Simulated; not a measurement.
The numbers below are computed, except where a source is named.
No, 102 electrons, occupied as [Rn] 5f14 7s2. Code: a radial shooting solver on a logarithmic mesh with Libxc functionals. Model: Dirac Kohn-Sham, PBE, spin-unpolarised, spherical densities, finite nucleus; Fermi nuclear charge, rms radius 5.9 fm (estimated from 0.836 A^(1/3) + 0.57 fm).

Unscreened Slater integrals over Kohn-Sham orbitals (cm^-1). Large and small components are both included. Empty in this configuration: 7p1/2.

integral,value
"F0(7s1/2,7s1/2)",52672
"F0(7s1/2,5f7/2)",67709
"G3(7s1/2,5f7/2)",3234.3
"F0(7s1/2,5f5/2)",67912
"G3(7s1/2,5f5/2)",2892.6
"F0(7s1/2,6p3/2)",65536
"G1(7s1/2,6p3/2)",8096.6
"F0(7s1/2,7p1/2)",42793
"G1(7s1/2,7p1/2)",25392
"F0(5f7/2,5f7/2)",186360
"F2(5f7/2,5f7/2)",90613
"F4(5f7/2,5f7/2)",58758
"F6(5f7/2,5f7/2)",43029
"F0(5f7/2,5f5/2)",190160
"F2(5f7/2,5f5/2)",92708
"F4(5f7/2,5f5/2)",60200
"G2(5f7/2,5f5/2)",92527
"G4(5f7/2,5f5/2)",60107
"G6(5f7/2,5f5/2)",44053
"F0(5f7/2,6p3/2)",138190
"F2(5f7/2,6p3/2)",56853
"G2(5f7/2,6p3/2)",35208
"G4(5f7/2,6p3/2)",25891
"F0(5f7/2,7p1/2)",49008
"G4(5f7/2,7p1/2)",1228.5
"F0(5f5/2,5f5/2)",194160
"F2(5f5/2,5f5/2)",95021
"F4(5f5/2,5f5/2)",61816
"F0(5f5/2,6p3/2)",139690
"F2(5f5/2,6p3/2)",56195
"G2(5f5/2,6p3/2)",33209
"G4(5f5/2,6p3/2)",24675
"F0(5f5/2,7p1/2)",49090
"G2(5f5/2,7p1/2)",1286.0
"F0(6p3/2,6p3/2)",119650
"F2(6p3/2,6p3/2)",64771
"F0(6p3/2,7p1/2)",48105
"G2(6p3/2,7p1/2)",2206.2
"F0(7p1/2,7p1/2)",37173

Timing: the calculation behind this took 0.34 s of wall time on one thread (processor not recorded).
